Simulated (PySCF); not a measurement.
## Spinor energies of Ac⁷¹⁺ (actinium, charge +71)

Start: [Ar]. Calculated with PySCF 2.14 in an even-tempered Gaussian basis (17 s from 26 bohr⁻², ratio 2.4; 15 p from 34 bohr⁻², ratio 2.4; 4 d from 120 bohr⁻², ratio 2.6; 4 f from 180 bohr⁻², ratio 2.6): generalised Hartree-Fock with the X2C-1e Hamiltonian and a Gaussian nucleus; one run each with spin-orbit coupling (SO) switched off, then screened by Boettger's factors.

```csv
spinor shell,electrons,"ε, spin-free (eV)","ε, screened SO (eV)",weight of nominal j (screened SO),"rms radius, screened SO (bohr)"
1s1/2,2,-113423.0,-113363.7,1.000,0.0161
2s1/2,2,-25827.8,-25810.2,1.000,0.0644
2p1/2,2,-22679.2,-25102.1,1.000,0.0540
2p3/2,4,-22679.2,-21796.6,1.000,0.0628
3s1/2,2,-10146.8,-10141.6,1.000,0.157
3p1/2,2,-9218.4,-9852.4,1.000,0.148
3p3/2,4,-9218.4,-8980.9,1.000,0.163
```

| quantity | spin-free | screened SO |
| --- | --- | --- |
| E (hartree) | -19691.80169 | -19755.86717 |
| M_J | 0 | 0 |
| ⟨J²⟩ | 0.000 | 0.000 |
| ⟨L²⟩ | 0.000 | 0.131 |
| ⟨S²⟩ | 0.000 | 0.131 |

Breit and QED terms are absent; they matter most for the inner s and p1/2 levels.

Densities and radii are taken from the X2C orbitals without a picture-change correction, which distorts them close to the nucleus.

Without spin-orbit coupling the j labels of p, d and f shells carry no meaning; the spin-free column gives the mean over the occupied spinors of each nl shell.
